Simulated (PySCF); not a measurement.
A side-by-side comparison of computed properties.

First species: C2H10NPSi2.
Cartesian coordinates in Å at the PBE0-D3(BJ)/def2-SVP level; atoms count from 1:
```
atom  x, y, z in Å
P1     2.824    0.255    0.056
Si2    0.705    0.222    0.858
C3    -0.424   -1.159    0.217
C4    -1.863   -0.609    0.162
Si5   -1.769    1.198   -0.392
N6    -0.203    1.591    0.274
H7     2.460   -0.275   -1.220
H8     3.139   -1.024    0.613
H9     0.856    0.191    2.351
H10   -0.347   -2.081    0.816
H11   -0.074   -1.415   -0.798
H12   -2.312   -0.618    1.171
H13   -2.519   -1.222   -0.477
H14   -2.870    2.044    0.169
H15   -1.825    1.347   -1.884
H16    0.169    2.534    0.292
```

Second species: C2CuNOS (singlet state).
Cartesian coordinates in Å at the PBE0-D3(BJ)/def2-SVP level; atoms count from 1:
```
atom  x, y, z in Å
Cu1    0.007   -0.011    0.761
C2    -0.001   -0.021    2.568
O3    -0.005   -0.035    3.697
N4     0.017   -0.008   -1.040
C5     0.020   -0.010   -2.231
S6     0.025   -0.012   -3.823
```

Levels: wB97X-D/def2-SVPD for HOMO energy, LUMO energy, HOMO–LUMO gap and static isotropic polarisability; TDDFT wB97X-D/def2-SVPD for lowest singlet excitation; TDA wB97X-D/def2-SVPD for lowest triplet excitation (Tamm–Dancoff). Geometries: PBE0-D3(BJ)/def2-SVP. Each species is one conformer at its optimised geometry, gas phase, non-relativistic unless stated; the electronic structure was computed with PySCF and density fitting.

Values for the first species:

```
HOMO energy                              : -8.89 eV
LUMO energy                              : 1.76 eV
HOMO–LUMO gap                            : 10.65 eV
Lowest singlet excitation                : 6.27 eV
Lowest triplet excitation (Tamm–Dancoff) : 5.74 eV
Static isotropic polarisability          : 108.8 au
```

(1) Estimate the same properties for the second species, and the change in each.

Results:

(1) 
| property | first | second | second less first |
| --- | --- | --- | --- |
| HOMO energy | -8.89 eV | -8.20 eV | +0.69 eV |
| LUMO energy | 1.76 eV | -1.30 eV | -3.06 eV |
| HOMO–LUMO gap | 10.65 eV | 6.90 eV | -3.75 eV |
| lowest singlet excitation | 6.27 eV | 3.63 eV | -2.64 eV |
| lowest triplet excitation (Tamm–Dancoff) | 5.74 eV | 3.50 eV | -2.24 eV |
| static isotropic polarisability | 108.8 au | 86.4 au | -22.4 au |

On the first: S1 lies 4.38 eV below the HOMO–LUMO gap; its leading configuration is HOMO→LUMO, weight 0.58. The vertical singlet–triplet gap S1 − T1 is 0.53 eV (TDDFT singlet less Tamm–Dancoff triplet; S1: HOMO→LUMO, weight 0.58; T1: HOMO→LUMO, weight 0.48).

On the second: No computed singlet falls in the visible range (750 to 380 nm, 1.65 to 3.26 eV); S1 lies 0.37 eV above its blue end. The principal polarisabilities are 49.7, 49.7 and 159.8 au; their mean is the isotropic value.

Timing: of two timed runs behind this (TDDFT wB97X-D/def2-SVPD; inputs of 6 to 16 atoms), the shorter took 55 s of wall time and the longer 2.5 min, on one thread of AMD EPYC (where recorded). Some hosts were shared, so the times are rough.
